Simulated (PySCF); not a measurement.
NMR data simulated for an unnamed compound:

¹H NMR (600 MHz, computed): δ 3.81 (s, 3H).

¹³C{¹H} NMR (computed): δ 164.0 (C, q, J = 47.4 Hz), 119.4 (C, q, J = 353.6 Hz), 53.4 (CH3).

A single conformation, gas phase, averaged over atoms made equivalent by symmetry, fast rotation or ring inversion, no relativistic terms. GIAO PBE0/pcSseg-1 shieldings; spin–spin couplings from B3LYP/pcJ-1 (spin–dipole term only in couplings to heteroatoms); structure optimised with PBE0-D3(BJ)/def2-SVP; PySCF 2.14.

Shifts are taken against calculated references (same method and geometry level): ¹H (σ = 31.27 ppm), ¹³C (σ = 184.41 ppm) against TMS.

Which of these does the molecule contain: a CF3 group, an aldehyde, a nitrile, a C≡C triple bond, a methoxy group, an ester?

Results:


- A CF3 group: yes (δC 119.4).
- An aldehyde: no.
- A nitrile: no.
- A C≡C triple bond: no.
- A methoxy group: yes (δC 53.4; δH 3.81 (s)).
- An ester: yes (δC 164.0).

The data belong to SMILES COC(=O)C(F)(F)F, C3H3F3O2; they needn't prove each group on their own.

Carbon signals by region: 1 in the far downfield region (above 160 ppm), 1 in the sp2 and nitrile region (100–160 ppm), 1 at 50–100 ppm. Above 160 ppm: 164.0, ester carbonyl carbon.

C–F couplings over four or more bonds (about 3 Hz to the para carbon of a fluoroarene) are left out. Common functionals overestimate the size of one-bond C–F couplings by tens of Hz; these are unscaled. Shifts are as computed. Against solution values, carbons near 30 ppm lie about +2 ppm off and those near 130 ppm about +5 ppm. Of 1211 compounds with measured shifts, 218 miss one by over three times the rms of a fit or turn the order of signals round; such compounds aren't used in these exercises.

Wall-clock times with 11 atoms in the input: PBE0/pcSseg-1 NMR shielding, 14 s; B3LYP/pcJ-1 indirect spin-spin coupling, 51 s. They ran on one thread (processor not recorded). This isn't a like-for-like benchmark.
